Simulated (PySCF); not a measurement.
What does the GFN2-xTB structure of `C#C/C=C(/C#C)OCC` look like in three dimensions?

```
atom  x, y, z in Å
C1     2.588   -1.238    0.059
C2     1.887   -0.260    0.071
C3     1.160    0.939    0.135
C4    -0.135    1.168   -0.175
C5    -0.624    2.496   -0.018
C6    -1.045    3.612    0.115
O7    -1.097    0.340   -0.649
C8    -0.849   -1.045   -0.779
C9    -0.951   -1.779    0.554
H10    3.171   -2.108    0.027
H11    1.729    1.792    0.485
H12   -1.404    4.590    0.234
H13   -1.632   -1.394   -1.459
H14    0.128   -1.219   -1.242
H15   -0.161   -1.460    1.229
H16   -1.914   -1.574    1.015
H17   -0.857   -2.848    0.389
```

Orientation and origin are arbitrary. Atoms count from 1 in this order. Of the pairs four or more bonds apart, C2···H14 is among the closest relative to their van der Waals radii: 2.40 Å, 83 % of the sum of Bondi's values. The 2 C–O bonds span 1.356 Å (C4–O7, drawn single) to 1.413 Å (O7–C8, drawn single), a spread of 0.057 Å. The 6 C–C bonds span 1.200 Å (C5≡C6, drawn triple) to 1.525 Å (C8–C9, drawn single), a spread of 0.325 Å.

Bonds between heavy atoms (Å): C1≡C2 1.203, C2–C3 1.403, C3=C4 1.351, C4–C5 1.423, C5≡C6 1.200, C4–O7 1.356, O7–C8 1.413, C8–C9 1.525.

Structure optimised with GFN2-xTB, isolated species.

Point group: C1 (no symmetry element, even within 0.4 Å). Not checked by GFN2-xTB frequencies. One conformer, not necessarily the lowest (C3–C4–O7–C8 6°, C4–O7–C8–C9 79°).

The numbers are calculated, not measured.

Run time: the PBE0/pcSseg-1 NMR shielding run behind this (17 atoms in its input) needed 29 s of wall time on one thread of Arm Neoverse V2, with a peak memory of 0.83 GiB. The host was shared, so the time is rough.
